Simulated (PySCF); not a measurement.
Isomers of C9H8, one GFN2-xTB conformer each. Single-point energies are computed at PBE0/pcSseg-1 (PySCF, gas phase, no added dispersion term), electronic only.

| SMILES | GFN2-xTB relative energy (kJ/mol) |
| --- | --- |
| C#C/C(C)=C\C#CC=C | 0.0 |
| C#C/C=C(\C#C)C(=C)C | 15.1 |
| C#CCC1=C[C@@H]2C=C[C@H]12 | 4.7 |
| C#C/C(C)=C(/C#C)C=C | 9.9 |

Conformers: `[CH:1]#[C:2]/[CH:3]=[C:4](\[C:5]#[CH:6])[C:7](=[CH2:8])[CH3:9]` with C3–C4–C7–C8 180°; `[CH:1]#[C:2][CH2:3][C:4]1=[CH:5][C@@H:6]2[CH:7]=[CH:8][C@H:9]12` with C2–C3–C4–C5 118°; `[CH:1]#[C:2]/[C:3]([CH3:4])=[C:5](/[C:6]#[CH:7])[CH:8]=[CH2:9]` with C3–C5–C8–C9 180°.

What does PBE0/pcSseg-1 give for the same structures?

```tsv
SMILES	PBE0/pcSseg-1 E (Eh)	PBE0/pcSseg-1 (kJ/mol)	GFN2-xTB (kJ/mol)	point group
C#C/C(C)=C\C#CC=C	-347.13339	0.0	0.0	Cs
C#C/C(C)=C(/C#C)C=C	-347.12836	13.2	9.9	Cs
C#C/C=C(\C#C)C(=C)C	-347.12547	20.8	15.1	Cs
C#CCC1=C[C@@H]2C=C[C@H]12	-347.11239	55.1	4.7	C1
```

Both levels put the same isomer lowest; measured from each level's own lowest isomer, the values differ by up to 50.4 kJ/mol (C#CCC1=C[C@@H]2C=C[C@H]12: 4.7 against 55.1). As drawn, the highest has a four-membered ring, which the lowest lacks. Neighbours about 10 kJ/mol apart or less (C#C/C(C)=C(/C#C)C=C and C#C/C=C(\C#C)C(=C)C) can change places with a better method, another conformer or zero-point energy.

Which frontier levels, dipoles and rotational constants go with these structures?

```
                   SMILES  HOMO (eV, PBE0/pcSseg-1)  LUMO (eV)  dipole (D)       A, B, C (MHz)
        C#C/C(C)=C\C#CC=C                     -6.22      -1.77        0.34  3747, 730.7, 613.8
      C#C/C(C)=C(/C#C)C=C                     -6.39      -1.77        0.35   2354, 1343, 859.7
      C#C/C=C(\C#C)C(=C)C                     -6.51      -1.87        0.62   2622, 1222, 837.9
C#CCC1=C[C@@H]2C=C[C@H]12                     -6.88      -0.28        0.46    3334, 1347, 1084
```

Cost: 4 timed runs behind this (PBE0/pcSseg-1 NMR shielding; inputs of 17 atoms) needed 26 to 97 s of wall time each, on one thread of Intel Xeon at 2.5 GHz (where recorded). Some hosts were shared with other jobs.
